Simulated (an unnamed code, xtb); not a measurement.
## C3H9MgNO: which of two structures lies lower

Structure X is a singlet given by its coordinates and structure Y is a singlet given by its coordinates. Both are isolated molecules in the gas phase, relaxed with PBE0-D4/def2-SVP.

X (Å):

```xyz
15

C    -0.0751   -1.1559    1.8197
C     0.8273   -0.4858    0.7896
C     1.5498   -1.5172   -0.0697
Mg   -0.8998    1.4049   -1.0543
N    -1.9535    2.5039   -2.1670
O     0.1059    0.3884    0.0024
H     0.4932   -1.8183    2.4920
H    -0.8469   -1.7586    1.3127
H    -0.5827   -0.3963    2.4339
H     1.6032    0.0814    1.3493
H     0.8187   -2.1287   -0.6244
H     2.1729   -2.1920    0.5387
H     2.2007   -1.0152   -0.8019
H    -1.6761    2.9064   -3.0572
H    -2.9069    2.8063   -1.9903
```

Close contacts (Å): C1–C2 1.52, C2–C3 1.52, C2–O6 1.38, Mg4–N5 1.89, Mg4–O6 1.78, C1–H7 1.10, C1–H8 1.10, C1–H9 1.10, C2–H10 1.11, C3–H11 1.10, C3–H12 1.10, C3–H13 1.10, N5–H14 1.02, N5–H15 1.02.

Y (Å):

```xyz
15

C     0.4071   -1.3796    1.2229
C     0.1045    0.0807    1.5431
C     1.4105   -1.5632    0.0965
Mg   -1.1252    1.5822   -0.9377
N    -1.8477    2.4554   -2.4451
O    -0.4395    0.7635    0.4823
H     0.7801   -1.8659    2.1418
H    -0.5412   -1.8858    0.9676
H    -0.5752    0.1103    2.4207
H     1.0485    0.5654    1.8768
H     1.6084   -2.6273   -0.1048
H     2.3736   -1.0844    0.3396
H     1.0463   -1.1117   -0.8395
H    -1.4079    3.1963   -2.9829
H    -2.7512    2.2758   -2.8730
```

Close contacts (Å): C1–C2 1.53, C1–C3 1.52, C2–O6 1.37, Mg4–N5 1.89, Mg4–O6 1.78, C1–H7 1.10, C1–H8 1.10, C2–H9 1.11, C2–H10 1.11, C3–H11 1.10, C3–H12 1.10, C3–H13 1.10, N5–H14 1.02, N5–H15 1.02.

Which of the two would you expect CCSD(T)/def2-SVP + ΔMP2/def2-TZVPP electronic energies to favour?

Structure X; the calculation gives E(Y) − E(X) = +17.1 kJ/mol.

Level by level:

```tsv
level	geometry	E(Y) − E(X) (kJ/mol)	departure from the last row (kJ/mol)	job, with rough time for the two
PBE0-D4/def2-SVP	PBE0-D4/def2-SVP	+13.6	−3.5	optimisation, 2.7 min
HF/def2-SVP	PBE0-D4/def2-SVP	+13.0	−4.1	part of the CCSD(T) run
MP2/def2-SVP	PBE0-D4/def2-SVP	+17.0	−0.1	part of the CCSD(T) run
CCSD(T)/def2-SVP	PBE0-D4/def2-SVP	+16.4	−0.7	single point
CCSD(T)/def2-SVP + ΔMP2/def2-TZVPP	PBE0-D4/def2-SVP	+17.1		single point, 2.2 min
```

The levels shown agree on the order. The largest departure from CCSD(T)/def2-SVP + ΔMP2/def2-TZVPP is that of HF/def2-SVP, 4.1 kJ/mol. Levels run at GFN2-xTB geometries aren't shown. The last row adds to CCSD(T) the change of the MP2 difference between the two basis sets, here +0.7 kJ/mol.

With thermal terms from frequencies at re-optimised GFN2-xTB minima (ideal gas, soft modes damped towards free rotors, one conformer each, 298.15 K, 1 atm): on the last row, ΔE + ΔZPE = +17.9, ΔH = +17.9, ΔG = +16.8 kJ/mol.

The correlated steps freeze 6 core orbitals; the last core shell of Mg is correlated, in a basis made for valence electrons. Run with the unnamed code, xtb 6.7.1; the last row on 2 threads of Arm Neoverse V1 on a shared host.

Wall-clock times with 15 atoms in the input: unnamed code (10 runs), 0.24 to 86 s each. They ran on 2 threads of Arm Neoverse V1. Each time covers all that its run computed. The machines were shared, so the times are rough. The unnamed code was a development build.
